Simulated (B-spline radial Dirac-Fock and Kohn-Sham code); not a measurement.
The computed values come from a radial finite-basis atomic code: independent-particle rates on relativistic LDA orbitals of the hole state (multipoles up to L = 3, Coulomb Auger matrix elements, transition energies from Dirac-Fock). Free neutral atoms.

Problem. Order these holes by fluorescence yield, smallest first.
A. Hs K (1s)
B. Mo M4 (3d3/2)
C. Sb L3 (2p3/2)
D. Pt L2 (2p1/2)
E. Cd L3 (2p3/2)

Solution. B (0.000264), E (0.0615), C (0.0762), D (0.336), A (0.983).
